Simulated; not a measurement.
Species: No. Configuration: [Rn] 5f14 7s2.

Calculated with a radial shooting solver on a logarithmic mesh with Libxc functionals: scalar-relativistic Kohn-Sham, PBE, spin-polarised, spherical densities, point nucleus.

Energy parts (eV):
| part | energy |
|---|---|
| total | -995732.47 |
| kinetic | 1239389.83 |
| electron-nucleus | -2584543.60 |
| Hartree | 364993.11 |
| exchange-correlation | -15571.81 |

Orbitals (lengths in bohr, moments of r in powers of bohr; r(90%) holds 90 % of the orbital's charge):
| orbital | occ. | eigenvalue (eV) | r(90%) | <r^2> |
|---|---|---|---|---|
| 1s | 2 | -150475.3 | 0.0217 | 0.0001914 |
| 2s | 2 | -29314.84 | 0.0763 | 0.002822 |
| 2p | 6 | -23253.20 | 0.0770 | 0.002707 |
| 3s | 2 | -7631.821 | 0.185 | 0.01817 |
| 3p | 6 | -5990.263 | 0.199 | 0.02052 |
| 3d | 10 | -4806.771 | 0.188 | 0.01727 |
| 4s | 2 | -2053.039 | 0.385 | 0.08212 |
| 4p | 6 | -1520.321 | 0.426 | 0.09940 |
| 4d | 10 | -1069.220 | 0.450 | 0.1073 |
| 4f | 14 | -618.9199 | 0.451 | 0.1006 |
| 5s | 2 | -473.8361 | 0.767 | 0.3316 |
| 5p | 6 | -302.3352 | 0.882 | 0.4332 |
| 5d | 10 | -146.5047 | 1.04 | 0.5824 |
| 6s | 2 | -64.0069 | 1.72 | 1.621 |
| 6p | 6 | -25.6031 | 2.29 | 2.779 |
| 5f | 14 | -5.7788 | 1.71 | 1.409 |
| 7s | 2 | -4.1279 | 5.63 | 16.20 |

The highest occupied level is 7s at -4.128 eV. The density falls to 0.001 e/bohr^3 at r = 4.95 bohr. For comparison, the ionisation energy in NIST's Atomic Spectra Database is 6.626 eV (measured). In exact Kohn-Sham theory the highest level is minus the ionisation energy, but local and semilocal functionals leave it too shallow, through self-interaction and a potential that decays too fast; potentials with the right tail come closer.

Beside tabulated values, note that scalar-relativistic runs lack spin-orbit coupling.

Run time: the run behind this needed 7.4 s of wall time on one thread (processor not recorded).
